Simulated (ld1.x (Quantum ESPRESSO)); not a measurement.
**An all-electron radial function and its pseudo partner (radium)**

Columns: radius, all-electron u(r) and pseudo u(r) of the 6d shell (level -1.13 eV) of radium in the configuration [Xe] 4f14 5d10 6s2 6p6 6d1 7s1 7p0; PBE, scalar-relativistic, TM scheme, ld1.x (Quantum ESPRESSO) 7.5.

```tsv
r (bohr)	all-electron	pseudo
0.155	0.0167	-0.0004
0.310	-0.1180	-0.0030
0.465	0.0173	-0.0100
0.620	0.1545	-0.0230
0.775	0.1977	-0.0431
0.930	0.1622	-0.0707
1.085	0.0839	-0.1056
1.240	-0.0099	-0.1467
1.395	-0.1031	-0.1923
1.550	-0.1879	-0.2402
1.705	-0.2609	-0.2880
1.860	-0.3214	-0.3331
2.015	-0.3698	-0.3736
2.170	-0.4075	-0.4079
2.325	-0.4358	-0.4353
2.480	-0.4562	-0.4558
2.635	-0.4701	-0.4700
2.790	-0.4787	-0.4787
2.945	-0.4832	-0.4832
3.100	-0.4842	-0.4842
3.255	-0.4826	-0.4826
3.410	-0.4789	-0.4789
3.565	-0.4737	-0.4737
3.720	-0.4671	-0.4671
3.875	-0.4596	-0.4596
4.030	-0.4514	-0.4514
```

(1) How many radial nodes do the two functions have?

(2) At about which radius was the pseudo-wave matched?

(3) Is the pseudo-wave norm-conserving?

## Answers

(1) The all-electron 6d function has n − l − 1 = 3; the pseudo-wave has 0, since the states of the same l below it are removed with the core.

(2) 3.10 bohr. The columns agree to 0.0005 from 2.48 bohr on; several derivatives are matched, so the curves merge somewhat inside the radius.

(3) Yes: the TM scheme keeps the norm inside the radius equal to the all-electron one, which fixes the energy derivative of the logarithmic derivative at the level.

Time and hardware: the run behind this needed 1.8 s of wall time on one thread (processor not recorded).
